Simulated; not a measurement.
`C[O][Al]([OH])[SH]` + `[F][AlH][O][SiH3]` → `[OH][Al]([SH])[O][SiH3]` + `C[O][AlH][F]`  (redistribution)

Program: an electronic-structure code. Geometries: PBE0-D4/def2-TZVP. ΔE: electronic, gas phase. CCSD(T)/CBS is the MP2 limit (def2-TZVPP, def2-QZVPP) plus CCSD(T) − MP2 in def2-TZVPP, frozen cores. This one scheme is used for every species. Functionals use def2-TZVPP. B3LYP here is the variant with VWN-RPA as its local correlation; programs differ in this. Each species was taken in one conformer, which may not be the lowest.

(1) Is it downhill or uphill in electronic energy at CCSD(T)/CBS, and by how much? (Estimate.)

(2) What do these levels give: r2SCANh-D4, PBE-QIDH, r2SCAN, B3LYP, HF/def2-TZVPP, CCSD/def2-TZVPP? (Estimate.)

Largest T1 diagnostic among the species: 0.013.

Answers

(1) The calculation gave: Downhill: ΔE = -0.06 eV.

(2) The calculation gave: r2SCANh-D4 -0.07, PBE-QIDH -0.07, r2SCAN -0.07, B3LYP -0.07, HF/def2-TZVPP -0.07, CCSD/def2-TZVPP -0.07 eV.

Leaving LDA and LC-ωPBE aside and taking each functional with its dispersion term where it has one, the values, not all of them listed here, spread over 0.01 eV, from CAM-B3LYP-D4 to revPBE-D4. At CCSD(T), def2-SVP lies −0.04 eV from the extrapolated value and def2-TZVPP −0.00 eV.

Wall-clock times of runs on species here (8 to 10 atoms): revPBE-D4/def2-TZVPP single point (4 runs), 1.9 to 3 s each; PBE0-D4/def2-TZVP vibrational analysis (4 runs), 98 s to 2.5 min each. They ran on 2 to 4 threads of AMD EPYC 7R13 or Arm Neoverse V1 (where recorded). Some hosts were shared, and the program was a development build.
